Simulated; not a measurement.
A set of 12 reactions (hydrogenolysis), with CCSD(T)/CBS values in kJ/mol:

```
                                                       reaction      ΔE
             `C[Si](O)(O)[SiH3]` + H₂ → `C[SiH](O)[SiH3]` + H₂O    86.4
                            `C=C1C=C1O` + H₂ → `C=C1C=C1` + H₂O   -79.3
            `O=CO[SiH2][SiH2]O` + H₂ → `O=CO[SiH3]` + `O[SiH3]`   -13.7
        `[CH3][Sb]([SiH3])[SH]` + H₂ → `[CH3][SbH][SiH3]` + H₂S    35.6
                                `O=C(S)BF` + H₂ → `O=CBF` + H₂S   -14.2
                    `C[SiH2]C(C)=S` + H₂ → `CC([SiH3])=S` + CH₄   -18.4
`[CH3][Ge]([SH])([Cl])[Cl]` + H₂ → `[CH3][GeH]([SH])[Cl]` + HCl    57.5
     `[CH3][Ge]([F])([F])[F]` + H₂ → `[CH3][GeH]([F])[F]` + H–F    51.9
             `O/[C]([AlH2])=C\Cl` + H₂ → `C=[C](O)[AlH2]` + HCl   -57.9
                     `O[SiH]1CB1Cl` + H₂ → `ClB1C[SiH2]1` + H₂O    66.7
                                  `BCC#CF` + H₂ → `BCC#C` + H–F  -171.8
                       `F[Si](S)(S)S` + H₂ → `F[SiH](S)S` + H₂S    46.3
```

Calculated with an electronic-structure code (gas phase, PBE0-D4/def2-TZVP geometries, no zero-point term in ΔE). CBS: MP2 limit from def2 TZ/QZ plus the TZ coupled-cluster correction, frozen cores. This one scheme is used for every species. Functionals use def2-TZVPP. B3LYP here is the variant with VWN-RPA as its local correlation; programs differ in this. def2 core potentials past Kr. For Ge, Sb outer-core shells are correlated without core-valence functions, which leaves a few kJ/mol of doubt a bond. Scalar relativity is left out up to krypton. Each species was taken in one conformer, which may not be the lowest.

(1) Give the mean, mean absolute and largest difference (level minus CCSD(T)/CBS, kJ/mol) for: PBE0-D4, ωB97X-V, ωB97M-V, B2PLYP, PBE, r2SCAN, B3LYP, HF/def2-TZVPP, SCS-MP2/def2-TZVPP, CCSD(T)/def2-TZVPP, HF/def2-QZVPP, MP2/def2-QZVPP, MP2/CBS(def2), CCSD/CBS(def2). (An estimate is asked.)

The largest T1 diagnostic in the set is 0.017, for `O=C(S)BF` (customary mark 0.02).

CCSD(T)/CBS is a level of theory with its own doubt, and the functionals carry their triple-zeta basis error, so these figures describe this set and don't rank the functionals.

Answers

(1) The calculation gave: 
```csv
level,mean,mean absolute,largest
PBE0-D4,4.6,6.9,18.8
ωB97X-V,2.3,4.7,19.7
ωB97M-V,2.7,4.2,15.5
B2PLYP,-0.2,5.6,11.0
PBE,5.8,10.0,28.2
r2SCAN,9.3,9.8,23.6
B3LYP,-2.9,8.5,18.2
HF/def2-TZVPP,-17.7,18.6,-37.9
SCS-MP2/def2-TZVPP,-0.6,4.8,-14.1
CCSD(T)/def2-TZVPP,-1.4,3.8,-11.3
HF/def2-QZVPP,-17.7,18.8,-38.7
MP2/def2-QZVPP,5.0,6.2,9.1
MP2/CBS(def2),5.6,6.8,12.1
CCSD/CBS(def2),-5.2,5.2,-10.8
```

Wall-clock times of runs on species here (2 to 13 atoms): CCSD(T)/def2-QZVPP single point (6 runs), 0.15 to 8 s each on 2 threads; B97M-V/def2-TZVPP single point (27 runs), 0.15 to 13 s each on 2 to 4 threads; MP2/def2-QZVPP single point (25 runs), 3.3 to 40 s each on 2 to 4 threads, plus one NVIDIA H100 GPU for 3 of the runs; PBE0-D4/def2-TZVP vibrational analysis (27 runs), 0.15 s to 3.8 min each on 2 to 4 threads, plus one NVIDIA H100 GPU for one of the runs. They ran on various AMD EPYC, Arm Neoverse and Intel Xeon processors (where recorded). Some hosts and some GPUs were shared, and the program was a development build.
